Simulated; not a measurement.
Two structures of CH$_{4}$BFO, closed shell, reached by relaxing down either side of one saddle point (PBE0-D4/def2-TZVP). Energies are electronic, without zero-point energy. Computed with an electronic-structure code (basis: def2-TZVPP and def2-QZVPP); correlated methods freeze the cores. Extrapolation: Hartree–Fock as exp(−7.88 √X), correlation as X^−2.97. First:

```tsv
atom	x (Å)	y (Å)	z (Å)
B1	-0.5629	-1.2276	-0.0379
F2	-0.0913	-1.3835	-1.2752
O3	-0.3381	-0.1047	0.6548
C4	0.4049	0.9874	0.1388
H5	0.7412	0.8057	-0.8831
H6	-1.1973	-2.1072	0.4591
H7	-0.2269	1.8766	0.1613
H8	1.2704	1.1535	0.7821
```

Second:

```csv
atom,x (Å),y (Å),z (Å)
B1,-0.4608,-0.6853,0.6832
F2,0.7750,-0.5759,-2.2044
O3,-0.6191,0.2370,1.6144
C4,0.0326,0.7288,0.3671
H5,0.4746,-0.3584,-1.3486
H6,-0.6860,-1.8340,0.5242
H7,-0.5785,1.4528,-0.1643
H8,1.0622,1.0351,0.5283
```

Task: Which bonds change from the first to the second?

Result: CH₄BFO ([CH3][O][BH][F]) → CH₃BO ([BH]1[CH2][O]1) + HF; bonds formed: B1–C4, F2–H5; bonds broken: B1–F2, C4–H5.

Task: Give the saddle point's structure and its height above each. (An estimate is asked for; the value comes from the calculation.)

Result: Computed: 90.64 kcal/mol above the first and 20.50 kcal/mol above the second (CCSD(T) at an estimated basis limit (MP2 extrapolated from triple and quadruple zeta, plus CCSD(T) − MP2 in triple zeta)).
B1  (-0.310, -0.765, 0.189)
F2  (-0.212, -0.803, -1.531)
O3  (-1.088, 0.219, 0.687)
C4  (0.229, 0.745, 0.317)
H5  (0.411, -0.084, -0.982)
H6  (-0.037, -1.859, 0.546)
H7  (0.134, 1.573, -0.387)
H8  (0.873, 0.974, 1.162)
(Å)

T1 diagnostic: at most 0.015.

Labels in which every atom is bracketed show which atoms are joined, not bond orders.

For scale, one of the runs: CCSD(T)/def2-TZVPP, 180 basis functions, launched by `dft run in.yaml --threads 2 --pin off --events-out ev --progress --plain --max-ram 4352MiB`. The run took 51 s on 2 CPU threads (shared host), with 1.9 GiB of host memory at its peak.
